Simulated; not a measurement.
Trial structure: [OH2]+, start shape: linear.

```xyz
3

O      0.0000     0.0000     0.0000
H      0.0000     0.0000     1.0155
H      0.0000     0.0000    -1.0155
```
Charge +1, spin multiplicity 2.

Question: Where does a relaxation with Hartree-Fock/def2-TZVP, unrestricted as run take it?

Answer: After 5 energy evaluations the energy has fallen by 1.40 kcal/mol and the intended bonds are there, in a shape that is linear. The end point (D∞h): first-order saddle, 1408i cm⁻¹. The lowest imaginary mode moves mainly H2, H3. The symmetry of the start probably held the run here.
Followed downhill from there, the structure relaxes by a further 21.2 kcal/mol and now the bonds are those of the previous point, in a shape that is bent, 112° (now against before: sorted bond angles differing by up to 68°). The end point (C2v): minimum.

Final geometry:
```xyz
3

O      0.2420     0.0000     0.0000
H     -0.3084     0.0000     0.8142
H     -0.3084     0.0000    -0.8142
```

At the end point <S²> = 0.76. At the first point: This linear structure has bending modes that are not degenerate, as happens for one component of a Π or Δ state; one real determinant describes such a state only in part. The multiplicity was held at 2, that of the ion's ground state. Bonds are judged by distance (1.2 times the sum of covalent radii, 1.32 for bridging hydrogen, 1.5 where pieces are held stiffly; atoms across a flat four-ring of two O, N, S or halogen bridges, and doubly bridged s-block atoms, are not joined).
